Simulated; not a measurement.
Results of a calculation; reference values are marked as such.
All-electron atom: Ir in [Xe] 4f14 5d6 6s2 7s1 (not the ground configuration).

Level of theory: Dirac Kohn-Sham, PBE, spin-unpolarised, spherical densities, finite nucleus; open shells fill j = l - 1/2 first; Fermi nuclear charge, rms radius 5.4032 fm (a radial shooting solver on a logarithmic mesh with Libxc functionals).

Energy parts (Ry):
total: -35708.5481
kinetic: 40669.7099
electron-nucleus: -89561.7285
Hartree: 13880.5623
exchange-correlation: -697.0918

Orbitals (lengths in bohr, moments of r in powers of bohr; <r^-3> diverges for s and p1/2; r(max) is where P^2 peaks):
1s1/2: occ. 2; eigenvalue (Ry) -5585.181; r(max) 0.01082; <r^2> 0.0004197
2s1/2: occ. 2; eigenvalue (Ry) -976.8087; r(max) 0.06251; <r^2> 0.006361
2p1/2: occ. 2; eigenvalue (Ry) -935.9840; r(max) 0.04620; <r^2> 0.004517
2p3/2: occ. 4; eigenvalue (Ry) -816.3673; <r^-3> 18750; r(max) 0.05336; <r^2> 0.005710
3s1/2: occ. 2; eigenvalue (Ry) -228.8643; r(max) 0.1759; <r^2> 0.04139
3p1/2: occ. 2; eigenvalue (Ry) -210.5150; r(max) 0.1644; <r^2> 0.03783
3p3/2: occ. 4; eigenvalue (Ry) -184.3240; <r^-3> 4312; r(max) 0.1790; <r^2> 0.04431
3d3/2: occ. 4; eigenvalue (Ry) -153.5932; <r^-3> 750.2; r(max) 0.1397; <r^2> 0.03413
3d5/2: occ. 6; eigenvalue (Ry) -147.9329; <r^-3> 628.7; r(max) 0.1437; <r^2> 0.03590
4s1/2: occ. 2; eigenvalue (Ry) -49.24361; r(max) 0.3978; <r^2> 0.2024
4p1/2: occ. 2; eigenvalue (Ry) -41.49005; r(max) 0.3965; <r^2> 0.2074
4p3/2: occ. 4; eigenvalue (Ry) -35.29605; <r^-3> 1022; r(max) 0.4268; <r^2> 0.2411
4d3/2: occ. 4; eigenvalue (Ry) -22.56512; <r^-3> 157.9; r(max) 0.4211; <r^2> 0.2578
4d5/2: occ. 6; eigenvalue (Ry) -21.41529; <r^-3> 129.4; r(max) 0.4306; <r^2> 0.2701
5s1/2: occ. 2; eigenvalue (Ry) -7.71537; r(max) 0.8915; <r^2> 1.072
5p1/2: occ. 2; eigenvalue (Ry) -5.27458; r(max) 0.9466; <r^2> 1.275
4f5/2: occ. 6; eigenvalue (Ry) -5.22630; <r^-3> 25.73; r(max) 0.3927; <r^2> 0.3457
4f7/2: occ. 8; eigenvalue (Ry) -4.99700; <r^-3> 24.48; r(max) 0.3974; <r^2> 0.3559
5p3/2: occ. 4; eigenvalue (Ry) -4.26930; <r^-3> 162.9; r(max) 1.027; <r^2> 1.520
5d3/2: occ. 4; eigenvalue (Ry) -1.05292; <r^-3> 13.91; r(max) 1.264; <r^2> 2.998
5d5/2: occ. 2; eigenvalue (Ry) -0.95494; <r^-3> 11.01; r(max) 1.302; <r^2> 3.233
6s1/2: occ. 2; eigenvalue (Ry) -0.79706; r(max) 2.292; <r^2> 8.002
7s1/2: occ. 1; eigenvalue (Ry) -0.11522; r(max) 7.245; <r^2> 71.25

The highest occupied level is 7s1/2 at -1.568 eV. The density falls to 0.001 e/bohr^3 at r = 4.32 bohr. Summed over all electrons, <r^2> = 126.6 bohr^2, which gives a Langevin (diamagnetic) susceptibility term of -100 x 10^-6 cm^3/mol.

The run behind this needed 0.23 s (wall time) on one thread (processor not recorded).
